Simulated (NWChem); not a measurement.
```csv
,SMILES,formula,geometry optimised at
A,[SH][In]([SH])[SH],InH3S3,PBE0/def2-SVP
B,[SH][Ga]([SH])[SH],GaH3S3,PBE0/def2-SVP
C,[OH][GaH][OH],GaH3O2,PBE0/def2-SVP
D,OBO,H3BO2,PBE0/def2-SVP
```

Q: Rank by static isotropic polarisability, lowest first, as NWChem gives it at B3LYP/def2-SVPD; def2 core potentials past Kr. Flexible species stand in one conformer each, which need not be the lowest.

A: D (25.2 bohr³), C (37.3 bohr³), B (96.5 bohr³), A (109.0 bohr³)
